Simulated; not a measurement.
Input (RI-MP2/cc-pVTZ):
A basis named .json is the Basis Set Exchange file of that set.

Input:
```yaml
crystal:
  periodic: [false, false, false]
  atoms:
    - {symbol: C, position_ang: [0.06567943, -0.05106793, 0.99398567]}
    - {symbol: Br, position_ang: [0.83648219, 1.31722774, -0.07339264]}
    - {symbol: Br, position_ang: [-0.84774152, -1.30847324, -0.09700491]}
basis:
  gaussian:
    orbitals: cc-pVTZ
    fitting: {mean_field: def2-universal-jkfit, correlation: cc-pVTZ-RIFIT.json}
magnetization: {spin_polarized: false}
correlation: {method: mp2, electrons: outside_noble_gas}
```

Output:

```
Functional definition: HF
integrals: 0.07 GiB planned
607 factors; integrals over basis functions are off by at most 3.2e-1 eV
413 factors; integrals over basis functions are off by at most 1.3e2 eV
mean field: 0.47 GiB planned
mean field evaluation 1: about -141026.6380 eV, gradient 1.8e1 eV
mean field evaluation 2: about -141027.2333 eV, gradient 1.6e1 eV
mean field evaluation 4: about -141028.0052 eV, gradient 1.3e0 eV
mean field evaluation 8: about -141028.0327 eV, gradient 1.0e-6 eV
mean field -141028.03266042 eV, -5182.6846080367 hartree, gradient 1.0e-6 eV, S^2 0.000000; 0 other end points of the search recorded, 0 dependent functions left out; unrestricted orbitals would lower it
29 core orbitals not correlated
reference -141028.03266042 eV, -5182.6846080367 hartree; 9, 9 occupied and 78, 78 virtual orbitals, 413 factors
second order -12.58838120 eV of doubles, -0.00000000 eV of singles
Total energy: -141040.62104162 eV, -5183.1472225129 hartree
```
